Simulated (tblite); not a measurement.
Species: C₆H₈S.
Structure used (GFN2-xTB), in Å, numbered top down from 1:
```
atom  x, y, z in Å
C1     3.0037   -0.6158   -0.0088
C2     1.6072   -0.2543   -0.0865
C3     0.4396    0.0200   -0.1444
C4    -0.9268    0.4149   -0.2288
S5    -1.1730    2.0067   -1.0862
C6    -2.0063   -0.6097   -0.4411
C7    -1.8866    0.0783    0.8819
H8     3.1536   -1.3612    0.7721
H9     3.6015    0.2652    0.2240
H10    3.3362   -1.0280   -0.9612
H11   -0.4908    2.7361   -0.2039
H12   -2.8287   -0.3367   -1.0849
H13   -1.7058   -1.6440   -0.5184
H14   -2.6298    0.8167    1.1432
H15   -1.4982   -0.4801    1.7211
```

Method: GFN2-xTB as coded in tblite; computed harmonic values from a numerical Hessian at the method's own geometry, unscaled. Errors from tens to a few hundred cm⁻¹ against measured bands are possible. Modes of hydrogen on sulfur can be 10 to 20 % off. One conformer, not necessarily the lowest. The optimisation stopped once no atom felt more than 0.01 eV/Å.

Lowest wavenumbers of the output (negative numbers stand for imaginary wavenumbers):
```
mode    cm-1
  1     -24.5
  2      88.2
  3     122.6
  4     163.5
  5     247.2
  6     255.5
  7     268.9
  8     286.6
```

Question: Is this structure a minimum?

Answer: Not by this Hessian. 1 mode is imaginary beyond 20i (24i cm⁻¹), so at this level the point lies at or near a first-order saddle. The curvature is small, so loose convergence or finite differences may be the whole cause.

Question: Which atoms move in the imaginary mode?

Answer: 24i: H8 (methyl hydrogen) 33 %, H9 (methyl hydrogen) 33 %, H10 (methyl hydrogen) 32 %. These are shares of the mass-weighted motion.

Question: What is the remedy?

Answer: Step along that mode in both directions, optimise again with tighter thresholds and repeat the frequencies. The zero-point energy of this point (72.1 kcal/mol) counts the 38 real modes alone, and thermal corrections from it aren't those of a minimum.

Time: 0.32 s of wall time. Hardware: an Arm Neoverse V2 with one thread, shared host. This covers the Hessian and the dipole derivatives.
